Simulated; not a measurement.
`[OH][Zr]([F])([SH])[Cl]` + `ClC(Cl)I` → `[F][Zr]([SH])([Cl])[Cl]` + `OC(Cl)I`  (formal exchange of groups at a Zr–O bond)

Calculated with an electronic-structure code (gas phase, PBE0-D4/def2-TZVP geometries, no zero-point term in ΔE). CBS: MP2 limit from def2 TZ/QZ plus the TZ coupled-cluster correction, frozen cores. DFT in def2-TZVPP. def2 core potentials past Kr. For I, Zr outer-core shells are correlated without core-valence functions, which leaves a few kJ/mol of doubt a bond. Each species was taken in one conformer, which may not be the lowest.

```json
{"level": "PBE-D4", "ΔE (kcal/mol)": "-11.1", "difference from CCSD(T)/CBS": "-2.9"}
{"level": "B2PLYP", "ΔE (kcal/mol)": "-9.8", "difference from CCSD(T)/CBS": "-1.6"}
{"level": "PBE", "ΔE (kcal/mol)": "-11.3", "difference from CCSD(T)/CBS": "-3.1"}
{"level": "PBE0", "ΔE (kcal/mol)": "-11.5", "difference from CCSD(T)/CBS": "-3.3"}
{"level": "HF/def2-TZVPP", "ΔE (kcal/mol)": "-11.8", "difference from CCSD(T)/CBS": "-3.6"}
{"level": "MP2/def2-TZVPP", "ΔE (kcal/mol)": "-8.1", "difference from CCSD(T)/CBS": "0.1"}
{"level": "CCSD(T)/def2-TZVPP", "ΔE (kcal/mol)": "-9.2", "difference from CCSD(T)/CBS": "-1.0"}
{"level": "HF/def2-QZVPP", "ΔE (kcal/mol)": "-11.8", "difference from CCSD(T)/CBS": "-3.6"}
{"level": "MP2/def2-QZVPP", "ΔE (kcal/mol)": "-7.6", "difference from CCSD(T)/CBS": "0.6"}
{"level": "SCS-MP2/def2-QZVPP", "ΔE (kcal/mol)": "-7.3", "difference from CCSD(T)/CBS": "0.9"}
{"level": "CCSD(T)/CBS", "ΔE (kcal/mol)": "-8.2", "difference from CCSD(T)/CBS": "0"}
```

Largest T1 diagnostic among the species: 0.017.

In def2-TZVPP, CCSD(T) changes the Hartree–Fock value by +2.6 kcal/mol (the triples alone add −0.3 kcal/mol) and MP2 changes it by +3.7 kcal/mol.

CCSD(T)/CBS has its own doubt, a few kJ/mol and more with outer-core shells, so smaller differences from it don't rank the levels.

Wall-clock times of runs on species here (5 to 7 atoms): PBE-D4/def2-TZVPP single point (4 runs), 2.2 to 3.7 s each; PBE0-D4/def2-TZVP vibrational analysis (3 runs), 50 s to 2 min each. They ran on 2 to 4 threads of AMD EPYC 7R13 or Arm Neoverse V1 (where recorded). Some hosts were shared, so the times are rough. The program was a development build.
